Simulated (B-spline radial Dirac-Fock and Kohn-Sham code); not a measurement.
**How the binding energies of No⁷⁴⁺ add up**

System: No⁷⁴⁺, configuration [Ar] 3d10; nuclear rms radius 5.8989 fm (A = 259).

Level of theory: ΔSCF Dirac-Fock with Breit, self-energy and vacuum polarisation, finite nucleus, configuration average; a radial B-spline solver. Correlation energy is missing from these numbers. Energies are counted from the vacuum level.

All terms are in eV, carry their sign (relaxation lowers the binding energy) and add up to the binding energy; ⟨r⟩ is the mean radius of the orbital in the initial state.

| subshell | −ε (Koopmans) | relaxation | Breit | QED | binding energy | ⟨r⟩ (bohr) |
| --- | --- | --- | --- | --- | --- | --- |
| K | 155727.5 | -63.51 | -687.11 | -372.85 | 154604.0 | 0.012 |
| L1 | 34658.0 | -21.96 | -92.11 | -66.90 | 34477.0 | 0.048 |
| L2 | 33726.7 | -27.61 | -152.49 | -9.52 | 33537.1 | 0.038 |
| L3 | 27192.5 | -20.46 | -74.29 | -9.96 | 27087.8 | 0.050 |
| M1 | 12650.2 | -3.45 | -21.73 | -16.47 | ? | 0.123 |
| M2 | 12239.1 | -4.40 | -35.09 | -3.07 | 12196.6 | 0.114 |
| M3 | 10605.2 | -2.91 | -16.61 | -3.20 | 10582.4 | 0.133 |
| M4 | 10004.1 | -4.44 | -15.86 | 0.64 | 9984.4 | 0.114 |
| M5 | 9691.0 | -3.78 | -11.01 | -0.08 | 9676.1 | 0.120 |

Task: Which binding energy belongs in the row of M1?

Result: 12608.6 eV, the sum of the terms in that row (to rounding).

For the deepest level, K (1s), the Breit terms make up -0.444 % of the binding energy, QED -0.241 % and orbital relaxation -0.041 %.

Going to the tabulated ground configuration of the next ion removes an electron from M5 (3d5/2), computed at 9676.1 eV. NIST lists 9680 ± 90 eV as the ionisation energy of this species (theoretical), +3.87 eV from the computed value, within the stated uncertainty.
